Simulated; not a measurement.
Reactions of `C#[C][SnH]([CH3])[Cl]`.

Isolated molecules relaxed with PBE0-D4/def2-TZVP; ΔE leaves out vibrations. CBS: MP2 limit from def2 TZ/QZ plus the TZ coupled-cluster correction, frozen cores. This one scheme is used for every species. Functionals use def2-TZVPP. def2 core potentials past Kr. For In, Sn outer-core shells are correlated without core-valence functions, which leaves a few kJ/mol of doubt a bond. Each species was taken in one conformer, which may not be the lowest.

```csv
reaction,MP2/CBS(def2) (kJ/mol),r2SCAN-D4 (kJ/mol),ωB97M-V (kJ/mol)
`C#[C][SnH]([CH3])[Cl]` + `[OH][InH2]` → `C[O][InH2]` + `C#[C][SnH2][Cl]`,116,95,96
`C#[C][SnH]([CH3])[Cl]` + `COC=O` → `C#CCOC=O` + `[CH3][SnH2][Cl]`,58,43,46
`C#[C][SnH]([CH3])[Cl]` + `C[Si]S` → `C[Si]SC` + `C#[C][SnH2][Cl]`,53,43,45
`C#[C][SnH]([CH3])[Cl]` + `CCO` → `C#COCC` + `[CH3][SnH2][Cl]`,112,82,90
```

Problem. Give the CCSD(T)/CBS values in the same order. (Best estimate.)

Solution. The calculation gave: 105, 55, 51, 107 kJ/mol.

Largest T1 diagnostic: 0.017, for `[OH][InH2]`.

Wall-clock times of runs on species here: PBE0-D4/def2-TZVP vibrational analysis (7 runs), 24 s to 2.5 min each. They ran on 2 to 4 threads of AMD EPYC 7R13 or Arm Neoverse V2 (where recorded). Some shared hosts; development build.
